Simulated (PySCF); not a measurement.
CF₂, SMILES [C](F)F (connectivity only; charge and spin as stated), neutral, multiplicity 1. Atoms are numbered in the order given.

```xyz
3

F      0.0000    -1.0324     0.1990
C      0.0000     0.0000    -0.5969
F      0.0000     1.0324     0.1990
```

Geometry: B3LYP-D3(BJ)/def2-TZVP. The isomer is the one that the SMILES or the coordinates give; other isomers of the formula were not compared.

Calculation: PySCF with M06-2X/def2-TZVPD.

Mulliken values depend strongly on the basis, most of all with diffuse functions as here. ESP charges are fitted to the potential on shells at 1.4 to 2.0 van der Waals radii. Atomic charges (e):

```
atom  meta-Löwdin    IAO  ESP fit  Mulliken
----  -----------  -----  -------  --------
F1            ___  -0.21     0.05     -0.09
C2            ___   0.42    -0.09      0.18
F3            ___  -0.21     0.05     -0.09
```

Problem. What belongs in the gaps? (Estimate from the structure and the level; the computed values follow.)

Solution. 
- F1, meta-Löwdin: -0.19
- C2, meta-Löwdin: 0.38
- F3, meta-Löwdin: -0.19
